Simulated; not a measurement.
Molecular dynamics of ClF₂H₅Sn

input.yaml

```yaml
crystal:
  periodic: [false, false, false]
  atoms:
    - { symbol: Sn, position_ang: [-1.10414, -0.809182, -0.06371] }
    - { symbol: Cl, position_ang: [1.588107, -0.91325, 0.670196] }
    - { symbol: H, position_ang: [-0.639979, -2.284921, -0.826139] }
    - { symbol: H, position_ang: [-1.408833, -0.735307, 1.628671] }
    - { symbol: H, position_ang: [-2.483682, -0.190914, -0.929558] }
    - { symbol: H, position_ang: [0.715496, 1.490672, -0.342452] }
    - { symbol: F, position_ang: [-0.277333, 1.097459, -0.737724] }
    - { symbol: H, position_ang: [1.859381, 0.62641, 0.452856] }
    - { symbol: F, position_ang: [1.750882, 1.719132, 0.147662] }
basis:
  gaussian: { orbitals: def2-SVP }
hamiltonian:
  xc: revpbe
  dispersion: d4
md:
  timestep: 0.5
  n_steps: 200
  ensemble: nve
  temperature: 100.0
  initial_velocities: maxwell_boltzmann
  seed: 9802
```

Launched with:

```bash
$ dft run input.yaml --threads 2 --pin off --max-ram 3072MiB --backend cpu --events-out ev --progress --plain --runs-dir out
```

It starts at the highest image of a converged band, a first-order saddle point between two minima.

Output, in part (step lines, the closing report, with atoms numbered from 0):

```
md step     0: t =     0.00 fs  T =   100.0 K  F+E_penalty+E_count = -23858.69113063 eV  E_kin = 0.090482 eV  conserved = -23858.60064863 eV  (24 SCF iters)
md step     1: t =     0.50 fs  T =    98.8 K  F+E_penalty+E_count = -23858.68999885 eV  E_kin = 0.089361 eV  conserved = -23858.60063756 eV  (27 SCF iters)
md step     2: t =     1.00 fs  T =    94.9 K  F+E_penalty+E_count = -23858.68646630 eV  E_kin = 0.085854 eV  conserved = -23858.60061271 eV  (27 SCF iters)
md step     3: t =     1.50 fs  T =    88.8 K  F+E_penalty+E_count = -23858.68091354 eV  E_kin = 0.080336 eV  conserved = -23858.60057752 eV  (27 SCF iters)
md step     4: t =     2.00 fs  T =    81.1 K  F+E_penalty+E_count = -23858.67388779 eV  E_kin = 0.073351 eV  conserved = -23858.60053633 eV  (29 SCF iters)
md step     5: t =     2.50 fs  T =    72.4 K  F+E_penalty+E_count = -23858.66603596 eV  E_kin = 0.065543 eV  conserved = -23858.60049344 eV  (29 SCF iters)
md step     6: t =     3.00 fs  T =    63.6 K  F+E_penalty+E_count = -23858.65803418 eV  E_kin = 0.057581 eV  conserved = -23858.60045315 eV  (28 SCF iters)
md step     7: t =     3.50 fs  T =    55.4 K  F+E_penalty+E_count = -23858.65052000 eV  E_kin = 0.050101 eV  conserved = -23858.60041907 eV  (29 SCF iters)
[... lines left out ...]
Total energy: -23858.87979136 eV, -876.7976602029 hartree
Atom 0 at    -1.217817    -0.784844    -0.113016 Å, force    -0.006332     0.485130    -0.563922 eV/Å
Atom 1 at     1.978536    -1.041033     0.847722 Å, force     0.237971     0.460784    -0.116531 eV/Å
Atom 2 at    -0.462771    -1.961825    -1.143642 Å, force    -0.245224     0.185863     0.122171 eV/Å
Atom 3 at    -0.993681    -0.934028     1.556367 Å, force     0.055202    -0.024136     0.367607 eV/Å
Atom 4 at    -2.877051    -0.325522    -0.428969 Å, force     0.227043    -0.172833    -0.111662 eV/Å
Atom 5 at     0.947254     1.597924    -0.295277 Å, force     0.097454     0.204163     0.108929 eV/Å
Atom 6 at    -0.376904     1.002379    -0.708050 Å, force    -0.099149    -0.468184     0.181290 eV/Å
Atom 7 at     2.119530     0.266817     0.550625 Å, force    -0.108172    -0.262953     0.086855 eV/Å
Atom 8 at     1.795574     1.914505     0.081253 Å, force    -0.158793    -0.407834    -0.074737 eV/Å
Dipole moment:    -0.603526    -0.468322    -0.028985 e Å
```

The steps, from the saved trajectory:

| time (fs) | T (K) | potential energy less start (eV) | conserved less start (meV/atom) |
| --- | --- | --- | --- |
| 0 | 100 | 0.000 | 0.00 |
| 3 | 64 | 0.033 | 0.02 |
| 6 | 37 | 0.057 | 0.03 |
| 9 | 51 | 0.045 | 0.01 |
| 12 | 41 | 0.053 | 0.02 |
| 15 | 53 | 0.043 | 0.02 |
| 18 | 78 | 0.020 | 0.01 |
| 21 | 52 | 0.043 | 0.02 |
| 24 | 49 | 0.047 | 0.03 |
| 27 | 74 | 0.023 | 0.01 |
| 30 | 64 | 0.032 | 0.02 |
| 33 | 59 | 0.037 | 0.02 |
| 36 | 80 | 0.018 | 0.01 |
| 39 | 72 | 0.026 | 0.02 |
| 42 | 89 | 0.011 | 0.02 |
| 45 | 132 | -0.029 | 0.01 |
| 48 | 135 | -0.032 | 0.02 |
| 51 | 131 | -0.028 | 0.02 |
| 54 | 144 | -0.040 | 0.01 |
| 57 | 136 | -0.033 | 0.02 |
| 60 | 152 | -0.047 | 0.02 |
| 63 | 194 | -0.085 | 0.01 |
| 66 | 219 | -0.108 | 0.02 |
| 69 | 233 | -0.121 | 0.02 |
| 72 | 254 | -0.139 | 0.01 |
| 75 | 253 | -0.139 | 0.02 |
| 78 | 251 | -0.136 | 0.02 |
| 81 | 269 | -0.152 | 0.02 |
| 84 | 288 | -0.170 | 0.02 |
| 87 | 299 | -0.180 | 0.02 |
| 90 | 324 | -0.203 | 0.01 |
| 93 | 327 | -0.205 | 0.02 |
| 96 | 316 | -0.195 | 0.02 |
| 99 | 310 | -0.189 | 0.02 |

All steps were run. The conserved energy stayed within 0.031 meV per atom of its start (net change 0.019 meV per atom), so the integration is sound. The kinetic energy rose, since the run started high on the potential surface and went downhill. It ends in pieces (ClH + FH + FH3Sn), so much of that is their flight and rotation, not heat. A run of 0.1 ps of so small a system gives no equilibrium averages. The orbitals stay closed-shell, which can raise the energy where a bond breaks towards radicals; this wasn't checked here.

Between its relaxed ends the band would form Sn1–F7, Cl2–H8, H6–F9 and break Sn1–Cl2, H6–F7, H8–F9. These pairs go: Sn1–F7 2.18 → 2.06 Å, Cl2–H8 1.58 → 1.35 Å, H6–F9 1.17 → 0.98 Å, Sn1–Cl2 2.79 → 3.35 Å, H6–F7 1.14 → 1.51 Å, H8–F9 1.14 → 1.74 Å. In the last frame they stand as after the step (other bonds may differ from the relaxed reactants and products). It ends as ClH + FH + FH3Sn. Pairs count as bonded within 1.25 times the sum of covalent radii (0.12 Å more for H–H).

Last frame:

```xyz
9
Properties=species:S:1:pos:R:3
Sn -1.218 -0.785 -0.113
Cl 1.978 -1.041 0.848
H -0.463 -1.962 -1.144
H -0.994 -0.934 1.556
H -2.877 -0.326 -0.429
H 0.947 1.598 -0.295
F -0.377 1.002 -0.708
H 2.119 0.267 0.551
F 1.796 1.915 0.081
```

Time of the run: 5.4 min on 2 threads of Arm Neoverse V1, on a shared host, peak memory 0.13 GiB.
